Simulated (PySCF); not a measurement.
CH5BrGe. Atoms are numbered in the order given.

```xyz
8

Ge    -0.3517    -0.8691     0.2747
C     -2.2081    -0.3071     0.2877
Br     0.9183     0.9572    -0.3511
H     -0.0766    -1.9691    -0.7586
H      0.1449    -1.2911     1.6634
H     -2.3423     0.5239     0.9951
H     -2.8580    -1.1431     0.5899
H     -2.5041     0.0313    -0.7158
```

Geometry optimised at ωB97X-D3(BJ)/def2-SVP.

All values below come from PBE/def2-TZVPD in PySCF.

Mulliken values depend strongly on the basis, most of all with diffuse functions as here. ESP charges are fitted to the potential on shells at 1.4 to 2.0 van der Waals radii. Atomic charges (e):

| atom | Mulliken | meta-Löwdin | IAO | ESP fit |
|---|---|---|---|---|
| Ge1 | 0.21 | (withheld) | 0.60 | 0.34 |
| C2 | -0.78 | (withheld) | -0.69 | -0.55 |
| Br3 | -0.36 | (withheld) | -0.27 | -0.21 |
| H4 | 0.08 | -0.05 | -0.07 | -0.04 |
| H5 | 0.08 | -0.05 | -0.07 | -0.04 |
| H6 | 0.26 | 0.14 | 0.17 | 0.16 |
| H7 | 0.27 | 0.14 | 0.17 | 0.17 |
| H8 | 0.26 | 0.14 | 0.17 | 0.16 |

Question: Complete the blanks. (An estimate is asked for; the answer gives what the named calculation found.)

Answer: 
- Ge1, meta-Löwdin: 0.51
- C2, meta-Löwdin: -0.55
- Br3, meta-Löwdin: -0.28
